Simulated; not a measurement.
Reactions of BH$_{8}$NOSi$_{2}$ (`OBN([SiH3])[SiH3]`).

Isolated molecules relaxed with PBE0-D4/def2-TZVP; ΔE leaves out vibrations. CCSD(T)/CBS adds triple-zeta CCSD(T) − MP2 to the extrapolated MP2 energy (def2 sets, frozen cores). This one scheme is used for every species, atoms too. Functionals use def2-TZVPP. No spin–orbit coupling; open shells (•) take unrestricted orbitals. Spin–orbit coupling would lower the free atoms: a little for B, O, Si. For Br, Ge outer-core shells are correlated without core-valence functions, so the limit isn't a true one: a few kJ/mol of doubt a bond, and 10 to 20 or more in all where bonds break to atoms. Scalar relativity is left out up to krypton. One conformer a species, not always the lowest.

| reaction | CCSD(T)/CBS(def2) (kJ/mol) |
| --- | --- |
| `OBN([SiH3])[SiH3]` → `BO[SiH](N)[SiH3]` | 69 |
| `OBN([SiH3])[SiH3]` → `OBN[SiH3]` + `[SiH2]` | 285 |
| `OBN([SiH3])[SiH3]` → `[BH]O`• + `[SiH3][N][SiH3]`• | ? |
| `OBN([SiH3])[SiH3]` + `[OH][Al]([OH])[OH]` → `[OH][Al]([OH])[O][SiH3]` + `OBN[SiH3]` | -58 |
| `OBN([SiH3])[SiH3]` + `CO[SiH](O)Br` → `CO[SiH](Br)O[SiH3]` + `OBN[SiH3]` | -55 |
| `OBN([SiH3])[SiH3]` → B• + 8 H• + N• + O• + 2 Si• | 4566 |
| `OBN([SiH3])[SiH3]` + `N[SiH](N)N` → `N[SiH](N)N[SiH3]` + `OBN[SiH3]` | -7 |
| `OBN([SiH3])[SiH3]` + `N#CO` → `N#COBO` + `[SiH3]N[SiH3]` | ? |
| `OBN([SiH3])[SiH3]` + GeH₄ → `O[BH][GeH3]` + `[SiH3]N[SiH3]` | ? |

Problem. Fill in the missing values. (Estimate.)

Solution. The calculation gave: `OBN([SiH3])[SiH3]` → `[BH]O`• + `[SiH3][N][SiH3]`•: +593.0 kJ/mol; `OBN([SiH3])[SiH3]` + `N#CO` → `N#COBO` + `[SiH3]N[SiH3]`: -13.2 kJ/mol; `OBN([SiH3])[SiH3]` + GeH₄ → `O[BH][GeH3]` + `[SiH3]N[SiH3]`: +125.1 kJ/mol.

Largest T1 diagnostic: 0.018, for `[SiH3][N][SiH3]`•.

Wall times of runs on species here (3 to 14 atoms): PBE0-D4/def2-TZVPP single point (17 runs), 0.25 to 7 s each on 2 to 4 threads, plus one NVIDIA H100 GPU for one of the runs; PBE0-D4/def2-TZVP vibrational analysis (11 runs), 0.9 s to 2.8 min each on 2 to 4 threads. They ran on various AMD EPYC, Arm Neoverse and Intel Xeon processors (where recorded). Some hosts and some GPUs were shared with other jobs. The program was a development build.
